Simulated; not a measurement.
Species: HBF, SMILES `[BH-]F` (charge -1, multiplicity 1).

Question: Give a relaxed geometry from B3LYP-D3(BJ)/def2-TZVPD.

Answer: One answer among several that fit: the end point of this relaxation (other conformers can exist; outside a Z-matrix the atoms follow the SMILES, hydrogens last).
Bond lengths (Å): B1–F2 1.389, B1–H3 1.268. Angles (°): F2–B1–H3 104.0.
